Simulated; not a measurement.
def2 core potentials replace the inner electrons of Sn.

Cartesian coordinates (Å):
```xyz
21

Sn     0.6289     0.0330     0.1081
Sn     0.7305    -2.4818    -2.2279
Sn    -1.6684    -0.0468    -2.4435
Sn    -1.8146    -2.3791     0.0616
O      1.6986    -1.2359    -1.0115
O     -0.5137     1.0096    -1.2138
O     -0.6467    -1.1454     1.1005
O     -2.7619    -1.2073    -1.2450
O     -0.5523    -3.4527    -1.0489
O     -0.4171    -1.3040    -3.3565
H      1.7462    -3.5094    -3.1247
H     -2.5951     0.8941    -3.5147
H     -2.8573    -3.3222     1.0179
C      1.7723     1.3733     1.3672
C      0.9495     2.5622     1.7349
C      0.4183     2.7792     2.9435
H      2.6593     1.6289     0.7680
H      2.0814     0.7773     2.2382
H      0.7608     3.2830     0.9303
H      0.5676     2.0771     3.7707
H     -0.1863     3.6668     3.1456
```
Charge 0, multiplicity 1.

What HOMO–LUMO gap, HOMO, dipole moment, total energy and LUMO does the program with PBE-D3(BJ)/def2-SVP // B3LYP-D3(BJ)/def2-SVP give?


The HOMO–LUMO gap is 3.58 eV. The HOMO comes out as -6.22 eV and the dipole moment is 1.41 D. The total energy is -1426.7662 Ha and the LUMO is -2.63 eV.
